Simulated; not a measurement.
Compare A (`C/C=[C](/F)[ZnH]`) with its isomer B (`C/C(F)=[CH]\[ZnH]`).

Isolated molecules relaxed with PBE0-D4/def2-TZVP; ΔE leaves out vibrations. CCSD(T)/CBS is the MP2 limit (def2-TZVPP, def2-QZVPP) plus CCSD(T) − MP2 in def2-TZVPP, frozen cores. Double bonds are as drawn, so ΔE can hold a change between cis and trans. Functionals use def2-TZVPP. B3LYP here is the variant with VWN-RPA as its local correlation; programs differ in this. Scalar relativity is left out up to krypton.

(1) Which isomer does CCSD(T)/CBS put lower? Give the gap. (Best estimate.)

(2) Give E(B) − E(A) in kcal/mol with B3LYP, ωB97M-V, CCSD/def2-TZVPP, CCSD(T)/def2-TZVPP, r2SCAN-D4, B3LYP-D4, PBE-D4. (Best estimate.)

Largest T1 diagnostic: 0.014.

## Answers

(1) The calculation gave: B, by 6.4 kcal/mol.

(2) Computed: B3LYP -5.8, ωB97M-V -6.4, CCSD/def2-TZVPP -6.5, CCSD(T)/def2-TZVPP -6.5, r2SCAN-D4 -7.0, B3LYP-D4 -5.9, PBE-D4 -6.0. None reverses the order clearly.

Wall times of runs on species here (10 atoms): PBE-D4/def2-TZVPP single point (2 runs), 3 to 3.1 s each; PBE0-D4/def2-TZVP vibrational analysis, 86 s. They ran on 4 threads of Arm Neoverse V1 (where recorded). Some hosts were shared, and the program was a development build.
